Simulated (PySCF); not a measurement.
## ThH₄, singlet: molecular constants

These are results of PBE0 in PySCF with Th Stuttgart RSC 1997 with ECP60, H def2-TZVP; scalar-relativistic core potentials, no spin–orbit coupling; density-fitted integrals, not measurements.

The structure is a minimum.

```xyz
5
charge 0 multiplicity 1, angstrom
Th    0.0000    0.0000    0.0000
H     1.1901    1.1901    1.1901
H     1.1901   -1.1901   -1.1901
H    -1.1901   -1.1901    1.1901
H    -1.1901    1.1901   -1.1901
```

| Item | Value |
| --- | --- |
| Point group | Td |
| Bond lengths | Th–H 2.061 Å (×4) |
| Bond angles | H–Th–H 109.5° (×6) |
| Zero-point energy | 51.8 kJ/mol |
| Principal polarisabilities | 66.1, 66.1, 66.1 bohr³ |
| Entropy at 298.15 K and 1 bar | 248.1 J/(mol K) |
| Rotational symmetry number | 12 |
| Heat capacity Cp at 298.15 K | 59.3 J/(mol K) |
| Highest occupied level | -7.69 eV |
| Dipole moment | 0.00 D |
| Rotational constants | 1.476, 1.476, 1.476 cm⁻¹ |
| Principal quadrupole moments (Buckingham, traceless) about the centre of mass | 0.00, 0.00, 0.00 D Å |
| Enthalpy at 298.15 K above 0 K | 12.69 kJ/mol |
| Lowest empty level | -1.71 eV |

Harmonic modes (masses in u: Th 232.038, H 1.008):
```tsv
symmetry	ω (cm⁻¹)	IR (km/mol, summed over degenerate members)	μ (u)
t2	477	755	1.02
e	607	0.0	1.01
t2	1485	2526	1.01
a1	1568	0.0	1.01
```

In Td the vibrations span 2t2 + e + a1. The a1, e modes carry no infrared intensity, as symmetry demands.

Charges (e):
| atom | Mulliken | Löwdin | polar tensor | Mayer order to Th1 |
| --- | --- | --- | --- | --- |
| Th1 | 0.72 | 0.53 | 1.93 | – |
| H2,3,4,5 | -0.18 | -0.13 | -0.48 | 0.96 |

Mulliken populations on Th1 (electrons outside its core potential): s 4.68, p 12.28, d 11.99, f 0.33.

Formally Th is in oxidation state +4, with 0 electrons left for the f, d and s shells; the Mulliken f population is 0.33.

Stability towards spin polarisation was not tested. This need not be the most stable arrangement of these atoms. Spin–orbit coupling, left out here, can matter for elements this heavy.

The final relaxation and frequency run took 25 s on 4 threads of a shared Arm Neoverse V1 host, with 111 basis functions and 6 gradients; the process peaked at 2 GiB.
